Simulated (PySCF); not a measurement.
Geometries of 2 isomers of C8H6O, from PySCF 2.14.0, PBE0-D3(BJ)/def2-SVP geometry optimisation, gas phase. One conformer each, no zero-point energy, no frequencies.

Question: Which is lower in electronic energy at this level?
A.
```xyz
15
angstrom
C     -2.044   -0.686    0.004
C     -2.053    0.720   -0.054
C     -0.870    1.451   -0.064
C      0.311    0.720   -0.012
O      1.567    1.226   -0.012
C      2.414    0.167    0.047
C      1.754   -1.019    0.086
C      0.353   -0.686    0.047
C     -0.853   -1.400    0.055
H     -2.995   -1.223    0.010
H     -3.008    1.248   -0.093
H     -0.858    2.541   -0.109
H      3.473    0.415    0.055
H      2.205   -2.008    0.135
H     -0.856   -2.491    0.101
```
B.
```xyz
15
angstrom
C     -2.742    0.690    1.522
C     -2.240   -0.255    0.943
C     -1.689   -1.375    0.275
C     -0.470   -1.433   -0.312
C      0.524   -0.399   -0.390
C      0.618    0.906    0.040
C      1.895    1.374   -0.374
C      2.487    0.328   -1.024
O      1.673   -0.737   -1.038
H     -3.186    1.522    2.035
H     -2.319   -2.269    0.236
H     -0.180   -2.370   -0.794
H     -0.148    1.449    0.586
H      2.323    2.361   -0.211
H      3.452    0.204   -1.509
```

Answer: A. That is benzofuran (`c1cc2c(cco2)cc1`), 68.9 kcal/mol below the other.

```tsv
SMILES	atoms numbered as above	E (Eh)	relative (kcal/mol)	relative (kJ/mol)	dipole (D)
c1ccc2occc2c1	[cH:1]1[cH:2][cH:3][c:4]2[o:5][cH:6][cH:7][c:8]2[cH:9]1	-382.97314	0.0	0.0	0.69
C#C/C=C\c1ccco1	[CH:1]#[C:2]/[CH:3]=[CH:4]\[c:5]1[cH:6][cH:7][cH:8][o:9]1	-382.86341	68.9	288.1	0.91
```

As drawn, the higher has a C≡C bond and a C=C bond outside aromatic rings, which the lower lacks.

Cost: of two timed runs behind this (PBE0-D3(BJ)/def2-SVP geometry optimisation; inputs of 15 atoms), the shorter took 51 s of wall time and the longer 55 s, on one thread of AMD EPYC 9R45 (where recorded). Some hosts were shared with other jobs, which can slow a run.
